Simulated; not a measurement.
Reactions of ClF3H2Si2, SMILES `F[Si](F)(F)[SiH2]Cl`.

Program: an electronic-structure code. Geometries: PBE0-D4/def2-TZVP. ΔE: electronic, gas phase. CBS: MP2 limit from def2 TZ/QZ plus the TZ coupled-cluster correction, frozen cores. This one scheme is used for every species. def2 core potentials past Kr. For W outer-core shells are correlated without core-valence functions, which leaves a few kJ/mol of doubt a bond. One conformer a species, not always the lowest.

```
                                                                                               reaction  MP2/CBS(def2) (kJ/mol)
`F[Si](F)(F)[SiH2]Cl` + `[CH3][W](=[O])(=[S])[Cl]` → `F[Si](F)(Cl)[SiH2]Cl` + `[CH3][W](=[O])([F])=[S]`                      74
                   `F[Si](F)(F)[SiH2]Cl` + `S[Si](Cl)(Cl)Cl` → `Cl[SiH2]S[Si](Cl)(Cl)Cl` + `F[SiH](F)F`                    -102
                                      `F[Si](F)(F)[SiH2]Cl` + `N=C=O` → `O=C=N[Si](F)(F)F` + `[SiH3]Cl`                    -123
                                             `F[Si](F)(F)[SiH2]Cl` + HCl → `F[Si](F)(Cl)[SiH2]Cl` + H–F                      42
                                               `F[Si](F)(F)[SiH2]Cl` + CH₄ → `C[SiH2][Si](F)(F)F` + HCl                      95
                        `F[Si](F)(F)[SiH2]Cl` + `B[Si](C)(C)F` → `C[SiH2][Si](F)(F)F` + `B[Si](C)(F)Cl`                     -26
                                 `F[Si](F)(F)[SiH2]Cl` + `N[SiH2]N` → `N[SiH2]N[SiH2]Cl` + `F[SiH](F)F`                    -105
                            `F[Si](F)(F)[SiH2]Cl` + `CNCS[SiH3]` → `[SiH3]SC[SiH2]Cl` + `CN[Si](F)(F)F`                    -154
                                              `F[Si](F)(F)[SiH2]Cl` + NH₃ → `N[Si](F)(F)F` + `[SiH3]Cl`                     -96
                                 `F[Si](F)(F)[SiH2]Cl` + `O[SiH2]S` → `O[SiH2]S[SiH2]Cl` + `F[SiH](F)F`                    -103
```

**Question.** Give the CCSD(T)/CBS values in the same order. (An estimate is asked.)

**Answer.** The program gave: 59, -87, -116, 48, 90, -25, -96, -145, -91, -90 kJ/mol.

Largest T1 diagnostic: 0.023, for `[CH3][W](=[O])([F])=[S]`.

Wall times of runs on species here (2 to 14 atoms): PBE0-D4/def2-TZVP relaxation (25 runs), 0.65 s to 3 min each on 2 to 4 threads, plus one NVIDIA H100 GPU for 2 of the runs; PBE0-D4/def2-TZVP vibrational analysis (17 runs), 1.2 s to 4.8 min each on 2 to 4 threads. They ran on various AMD EPYC, Arm Neoverse and Intel Xeon processors (where recorded). Some hosts and some GPUs were shared, so the times are rough. The program was a development build.
